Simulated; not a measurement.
Energy profile

The step: C₂H₉NSi (CC[SiH2]N) → SiNH₃ ([NH][SiH2]) + C₂H₆ (CC); bonds formed: C2–H5; bonds broken: Si1–C2, N4–H5 (atoms numbered as in the saddle structure below).

```xyz
13
angstrom
Si -1.2444 0.2662 0.7729
C 0.6467 -0.4565 0.1996
C 0.9131 -0.5867 -1.2902
N -0.7456 1.8113 0.6443
H 0.3265 0.7852 0.4448
H -1.4974 -0.4526 2.0617
H -2.0342 -0.4633 -0.2674
H 1.5612 -0.3561 0.7949
H 0.1952 -1.3767 0.6117
H -0.0183 -0.7254 -1.8434
H 1.5648 -1.4348 -1.5117
H 1.3898 0.3163 -1.6752
H -1.0574 2.6729 1.0582
```

Electronic energies by CCSD(T) at an estimated basis limit (MP2 extrapolated from triple and quadruple zeta, plus CCSD(T) − MP2 in triple zeta), on PBE0-D4/def2-TZVP structures; C2H9NSi, singlet; no counterpoise correction. Basis: def2-TZVPP and def2-QZVPP; cores frozen in the correlated methods. Extrapolation: Hartree–Fock as exp(−7.88 √X), correlation as X^−2.97.

Q: Give the profile in eV, counted from the start structure. (Judge from chemistry; the value comes from the calculation.)

A: Computed:
```
                                                                                                                                           point     eV
                                                                                                                                 start structure  0.000
                                                                                                                                          saddle  3.581
                                                                                                                                   end structure  2.128
separated: SiNH3 (linked as [NH][SiH2]; Si1, N4, H6, H7, H13; singlet) + C2H6 (linked as [CH3][CH3]; C2, C3, H5, H8, H9, H10, H11, H12; singlet)  2.204
```

T1 diagnostic: at most 0.019.

For scale, one of the runs: CCSD(T)/def2-TZVPP, 261 basis functions, launched by `dft run in.yaml --threads 4 --pin off --events-out ev --progress --plain --max-ram 9574MiB`. The run took 120 s on 4 CPU threads of an Arm Neoverse V2 (shared host), with 6.2 GiB of host memory at its peak.
